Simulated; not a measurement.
Born–Oppenheimer molecular dynamics of AlH$_{8}$N$_{3}$ (12 atoms, charge 0, multiplicity 1). It starts at the highest image of a converged band, a first-order saddle point between two minima.

These are results of an electronic-structure code, RKS PBE-D4/def2-SVP, not measurements.

```yaml
ensemble: NVE (velocity Verlet)
time_step: 0.5 fs
steps_asked: 200
starting_velocities_drawn_for: 100 K
seed: 8541
```

Frames 2.5 fs apart, positions in Å.

Velocities at 20.0 fs (Å/ps):

```
Al 0.55 0.13 -3.98
H 3.17 -12.22 30.24
N -1.01 -1.76 1.00
N 1.77 -1.87 1.79
H -8.00 -4.90 43.11
N -0.36 3.20 -0.94
H 7.22 4.50 1.92
H 1.24 -10.27 -6.48
H 3.60 7.33 -0.44
H -12.05 7.97 4.57
H -8.06 0.79 6.76
H -7.19 9.41 1.29
```

```xyz
12
Properties=species:S:1:pos:R:3 time_fs=20.0 energy_less_start_eV=-0.110 T=186
Al -0.087 0.109 0.158
H 0.743 -1.408 1.337
N 0.501 1.813 0.294
N -1.808 -0.282 0.531
H 0.979 -1.514 0.535
N 0.779 -0.863 -1.182
H 1.366 2.076 -0.223
H 0.435 2.354 1.133
H -2.554 0.380 0.270
H -2.098 -0.828 1.341
H 1.633 -0.560 -1.637
H 0.275 -1.436 -1.873
12
Properties=species:S:1:pos:R:3 time_fs=22.5 energy_less_start_eV=-0.196 T=252
Al -0.086 0.109 0.146
H 0.754 -1.439 1.417
N 0.500 1.807 0.294
N -1.804 -0.287 0.535
H 0.954 -1.527 0.652
N 0.776 -0.855 -1.184
H 1.365 2.084 -0.205
H 0.434 2.351 1.146
H -2.535 0.392 0.275
H -2.132 -0.811 1.353
H 1.632 -0.548 -1.627
H 0.254 -1.412 -1.863
12
Properties=species:S:1:pos:R:3 time_fs=25.0 energy_less_start_eV=-0.233 T=281
Al -0.085 0.110 0.133
H 0.763 -1.467 1.526
N 0.502 1.799 0.293
N -1.800 -0.291 0.541
H 0.932 -1.548 0.764
N 0.772 -0.846 -1.184
H 1.346 2.089 -0.176
H 0.428 2.366 1.178
H -2.502 0.397 0.285
H -2.164 -0.795 1.357
H 1.656 -0.526 -1.626
H 0.225 -1.392 -1.852
12
Properties=species:S:1:pos:R:3 time_fs=27.5 energy_less_start_eV=-0.292 T=326
Al -0.085 0.111 0.117
H 0.767 -1.490 1.658
N 0.503 1.793 0.298
N -1.795 -0.297 0.548
H 0.916 -1.580 0.869
N 0.768 -0.836 -1.184
H 1.357 2.105 -0.165
H 0.417 2.351 1.163
H -2.478 0.418 0.290
H -2.187 -0.783 1.354
H 1.652 -0.515 -1.615
H 0.198 -1.377 -1.845
12
Properties=species:S:1:pos:R:3 time_fs=30.0 energy_less_start_eV=-0.291 T=326
Al -0.085 0.112 0.099
H 0.773 -1.512 1.771
N 0.505 1.788 0.306
N -1.789 -0.303 0.556
H 0.901 -1.616 1.001
N 0.765 -0.824 -1.183
H 1.376 2.123 -0.165
H 0.399 2.328 1.135
H -2.456 0.447 0.291
H -2.200 -0.783 1.355
H 1.625 -0.517 -1.600
H 0.185 -1.363 -1.835
12
Properties=species:S:1:pos:R:3 time_fs=32.5 energy_less_start_eV=-0.332 T=357
Al -0.087 0.113 0.081
H 0.777 -1.530 1.881
N 0.511 1.782 0.310
N -1.784 -0.307 0.563
H 0.890 -1.658 1.142
N 0.758 -0.814 -1.180
H 1.361 2.124 -0.152
H 0.364 2.338 1.158
H -2.421 0.460 0.299
H -2.203 -0.794 1.361
H 1.629 -0.516 -1.609
H 0.188 -1.352 -1.827
12
Properties=species:S:1:pos:R:3 time_fs=35.0 energy_less_start_eV=-0.298 T=331
Al -0.090 0.114 0.062
H 0.775 -1.542 2.017
N 0.519 1.777 0.316
N -1.779 -0.310 0.570
H 0.889 -1.709 1.257
N 0.751 -0.805 -1.177
H 1.342 2.125 -0.140
H 0.327 2.349 1.180
H -2.388 0.464 0.314
H -2.193 -0.808 1.360
H 1.644 -0.517 -1.627
H 0.194 -1.356 -1.831
12
Properties=species:S:1:pos:R:3 time_fs=37.5 energy_less_start_eV=-0.325 T=352
Al -0.095 0.117 0.045
H 0.772 -1.554 2.137
N 0.523 1.773 0.328
N -1.772 -0.313 0.576
H 0.888 -1.759 1.385
N 0.748 -0.797 -1.178
H 1.356 2.144 -0.145
H 0.300 2.330 1.151
H -2.379 0.477 0.333
H -2.173 -0.825 1.355
H 1.629 -0.532 -1.630
H 0.207 -1.373 -1.838
12
Properties=species:S:1:pos:R:3 time_fs=40.0 energy_less_start_eV=-0.295 T=329
Al -0.102 0.121 0.029
H 0.772 -1.570 2.237
N 0.529 1.769 0.340
N -1.763 -0.314 0.580
H 0.887 -1.805 1.530
N 0.747 -0.792 -1.183
H 1.363 2.164 -0.143
H 0.276 2.321 1.128
H -2.387 0.486 0.363
H -2.150 -0.848 1.356
H 1.612 -0.548 -1.627
H 0.230 -1.392 -1.833
12
Properties=species:S:1:pos:R:3 time_fs=42.5 energy_less_start_eV=-0.352 T=372
Al -0.110 0.127 0.015
H 0.766 -1.577 2.359
N 0.538 1.764 0.348
N -1.754 -0.313 0.584
H 0.892 -1.859 1.648
N 0.745 -0.793 -1.192
H 1.337 2.174 -0.120
H 0.241 2.350 1.150
H -2.397 0.470 0.409
H -2.123 -0.875 1.357
H 1.636 -0.552 -1.633
H 0.253 -1.420 -1.819
12
Properties=species:S:1:pos:R:3 time_fs=45.0 energy_less_start_eV=-0.359 T=378
Al -0.119 0.135 0.003
H 0.761 -1.586 2.475
N 0.544 1.758 0.359
N -1.747 -0.311 0.587
H 0.897 -1.910 1.768
N 0.746 -0.795 -1.204
H 1.325 2.196 -0.102
H 0.220 2.366 1.150
H -2.417 0.446 0.465
H -2.083 -0.900 1.348
H 1.663 -0.553 -1.631
H 0.267 -1.467 -1.810
12
Properties=species:S:1:pos:R:3 time_fs=47.5 energy_less_start_eV=-0.401 T=410
Al -0.128 0.144 -0.009
H 0.759 -1.605 2.566
N 0.548 1.754 0.374
N -1.740 -0.309 0.590
H 0.898 -1.950 1.910
N 0.751 -0.800 -1.221
H 1.337 2.231 -0.099
H 0.217 2.352 1.111
H -2.454 0.429 0.523
H -2.034 -0.933 1.336
H 1.658 -0.563 -1.611
H 0.285 -1.518 -1.796
```

Of the whole run (100 fs, mean temperature of the second half 344 K): The conserved energy stayed within 0.1 meV per atom of its start (net change 0.076 meV per atom), so the integration is sound. The system heated up, since it started high on the potential surface and ran downhill. A run of 0.1 ps of so small a system gives no equilibrium averages. The orbitals stay closed-shell, which can raise the energy where a bond breaks towards radicals; this wasn't checked here.

The run took 4.1 min on 2 threads of Intel(R) Xeon(R) Platinum 8375C CPU @ 2.90GHz (Ice Lake) (shared host), peak memory 0.21 GiB.
